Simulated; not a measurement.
Results at the PBE0-D4/def2-TZVP geometry: size of the dipole moment (B3LYP/def2-TZVPP) 1.69 D; LUMO energy (ωB97M-V/def2-TZVPP) 0.36 eV; LUMO energy (B3LYP/def2-TZVPP) -1.51 eV.

Each molecule was computed in one conformer, which needn't be the lowest.

(1) Which molecule gave them?
A. `[F][Ti]1234([Cl])([Cl])[C@H]5[C@@H]1[C@@H]2[C@@H]3[C@H]54`
B. `CC[C@@]12[C@H]3[C@H]4[C@H]5[C@@H]1[Ti]4532([F])([O]C)[N](C)C`
C. `C[N](C)[Sc]1234([N](C)C)[C@@H]5[C@H]1[C@H]2[C@@]3(F)[C@@H]54`
D. `C[O][Zr]1234([Cl])([Cl])[C@@H]5[C@H]1[C@H]2[C@@]3([SiH3])[C@@H]54`

Results:

(1) C. The others give `CC[C@@]12[C@H]3[C@H]4[C@H]5[C@@H]1[Ti]4532([F])([O]C)[N](C)C`: 1.57, 0.84, -1.60; `[F][Ti]1234([Cl])([Cl])[C@H]5[C@@H]1[C@@H]2[C@@H]3[C@H]54`: 4.21, -0.70, -3.05; `C[O][Zr]1234([Cl])([Cl])[C@@H]5[C@H]1[C@H]2[C@@]3([SiH3])[C@@H]54`: 4.62, 0.45, -1.72.

B3LYP here is the variant with VWN-RPA as its local correlation; programs differ in this.

Wall time of a run on species here: PBE0-D4/def2-TZVP vibrational analysis, 4.4 min. It ran on one NVIDIA H100 GPU, with 2 threads of AMD EPYC 7R13. Shared host and GPU; development build.
